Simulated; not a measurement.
Values are calculated unless marked as measured or tabulated.
Sc III, configuration [Ne] 3s1.5 3p6 3d1 4p0.5 (fractional occupations, a model configuration). Code: a radial shooting solver on a logarithmic mesh with Libxc functionals. Model: Dirac Kohn-Sham, HCTH/407, spin-unpolarised, spherical densities, finite nucleus; open shells fill j = l - 1/2 first; Fermi nuclear charge, rms radius 3.5459 fm.

Unscreened Slater integrals over Kohn-Sham orbitals (eV). Large and small components are both included. Empty in this configuration: 3d5/2.

F0(4p1/2,4p1/2): 6.9388
F0(4p1/2,3d3/2): 8.7256
G1(4p1/2,3d3/2): 1.0681
F0(4p1/2,3p3/2): 8.9495
G2(4p1/2,3p3/2): 0.57358
F0(4p1/2,3p1/2): 8.9552
G0(4p1/2,3p1/2): 0.48805
F0(4p1/2,3d5/2): 8.7236
G3(4p1/2,3d5/2): 0.90546
F0(3d3/2,3d3/2): 17.416
F2(3d3/2,3d3/2): 8.1393
F0(3d3/2,3p3/2): 19.197
F2(3d3/2,3p3/2): 9.1308
G1(3d3/2,3p3/2): 11.400
G3(3d3/2,3p3/2): 6.8828
F0(3d3/2,3p1/2): 19.248
G1(3d3/2,3p1/2): 11.426
F0(3d3/2,3d5/2): 17.400
F2(3d3/2,3d5/2): 8.1326
G2(3d3/2,3d5/2): 8.1296
G4(3d3/2,3d5/2): 5.0758
F0(3p3/2,3p3/2): 21.550
F2(3p3/2,3p3/2): 10.877
F0(3p3/2,3p1/2): 21.617
G2(3p3/2,3p1/2): 10.906
F0(3p3/2,3d5/2): 19.177
F2(3p3/2,3d5/2): 9.1205
G1(3p3/2,3d5/2): 11.388
G3(3p3/2,3d5/2): 6.8758
F0(3p1/2,3p1/2): 21.685
F0(3p1/2,3d5/2): 19.228
G3(3p1/2,3d5/2): 6.8849
F0(3d5/2,3d5/2): 17.384
F2(3d5/2,3d5/2): 8.1260
F4(3d5/2,3d5/2): 5.0735

Time and hardware: the run behind this took 0.11 s of wall time on one thread (processor not recorded).
